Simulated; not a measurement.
Two isomers of C3H7BFN: A = `BC(=C)NCF`, B = `C=CB(N)CF`.

Program: an electronic-structure code. Geometries: PBE0-D4/def2-TZVP. ΔE: electronic, gas phase. CCSD(T)/CBS adds triple-zeta CCSD(T) − MP2 to the extrapolated MP2 energy (def2 sets, frozen cores). DFT in def2-TZVPP. B3LYP here is the variant with VWN-RPA as its local correlation; programs differ in this. One conformer a species, not always the lowest.

**Question.** Which isomer does CCSD(T)/CBS put lower? Give the gap. (Estimate.)

**Answer.** The calculation gave: B, by 45.4 kcal/mol.

**Question.** Give E(B) − E(A) in kcal/mol with CCSD(T)/def2-TZVPP, B2PLYP, CCSD/def2-TZVPP, r2SCAN-D4, PBE-D4, B3LYP, MP2/def2-TZVPP. (Best estimate.)

**Answer.** The program gave: CCSD(T)/def2-TZVPP -45.0, B2PLYP -44.4, CCSD/def2-TZVPP -45.7, r2SCAN-D4 -43.6, PBE-D4 -42.3, B3LYP -44.1, MP2/def2-TZVPP -44.7. None reverses the order clearly.

Largest T1 diagnostic: 0.012.

From PBE to PBE0 (25 % exact exchange), in def2-TZVPP and without D4, E(B) − E(A) moves by −1.1 kcal/mol.

Wall times of runs on species here (13 atoms): PBE-D4/def2-TZVPP single point (2 runs), 3 to 3.5 s each; CCSD(T)/def2-TZVPP single point (2 runs), 5.8 to 6.3 min each. They ran on 4 threads of Arm Neoverse V1. The hosts were shared, and the program was a development build.
